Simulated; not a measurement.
Correlation energies of CH$_{2}$BF$_{2}$N, SMILES `C=NB(F)F` by basis set

```xyz
7

C     0.835   -0.956   -0.136
N     0.410    0.215   -0.087
B    -0.754    0.967    0.120
F    -1.509    1.350   -0.900
F    -1.071    1.416    1.326
H     0.198   -1.837    0.015
H     1.892   -1.155   -0.338
```

Total charge 0; spin multiplicity 1. Geometry: relaxed with PBE0-D4/def2-TZVP. It is one conformer, not always the lowest. Frozen core, restricted reference, the Gaussian-basis code of the program. CBS rows extrapolate triple and quadruple zeta; past MP2 they add the triple-zeta difference.

| basis | HF (Eh) | MP2 corr. | CCSD corr. | (T) | CCSD(T) total |
| --- | --- | --- | --- | --- | --- |
| def2-SVP | -316.92813 | -0.73188 | -0.75564 | -0.01906 | -317.70283 |
| def2-TZVPP | -317.31552 | -0.93853 | -0.95343 | -0.03446 | -318.30341 |
| def2-QZVPP | -317.32976 | -1.01752 | – | – | – |
| CBS(def2) | -317.33172 | -1.07603 | -1.09092 | as TZ | -318.45710 |

Wall times of runs on this molecule (7 atoms): PBE0-D4/def2-SVP single point, 0.85 s; CCSD(T)/def2-SVP single point, 3.1 s; PBE0-D4/def2-TZVP relaxation, 28 s; PBE0-D4/def2-TZVP vibrational analysis, 74 s. They ran on 2 threads of Arm Neoverse V2. The hosts were shared, and the program was a development build.
